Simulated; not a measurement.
Fractional charge and spin in the 7s shell of lawrencium: the spin-up occupation runs from 0 to 1 and the spin-down occupation from 0 to 1; the fullest corner is Lr+, [Rn] 5f14 7s(up 1, down 1). Calculated with a radial shooting solver on a logarithmic mesh with Libxc functionals: scalar-relativistic Kohn-Sham, PBE, spin-polarised, spherical densities, point nucleus. Energy (eV) minus the two flat planes that join the four corners (they meet along the diagonal where the two added fractions sum to one electron); zero is where a piecewise linear energy would lie.

down \ up,0,0.25,0.5,0.75,1
0,0.000,-0.658,-0.874,-0.651,0.000
0.25,-0.658,-0.815,-0.543,0.158,-0.598
0.5,-0.874,-0.543,0.208,-0.499,-0.796
0.75,-0.651,0.158,-0.499,-0.746,-0.593
1,0.000,-0.598,-0.796,-0.593,0.000

Corners above the fullest one (they belong to Lr2+ and the next ion): (up 1, down 0) 14.609 eV, (up 0, down 1) 14.609 eV, (up 0, down 0) 36.721 eV. With half an added electron in each spin the energy lies 0.208 eV from the planes (fractional-spin error, the static-correlation error of a stretched bond), and with half an added electron in spin up alone -0.874 eV (fractional-charge error). For a frontier s shell over closed shells the exact functional lies on the planes.

Time and hardware: 15 timed runs behind this took 0.34 to 0.49 s of wall time each (median 0.42 s), on one thread (processor not recorded).
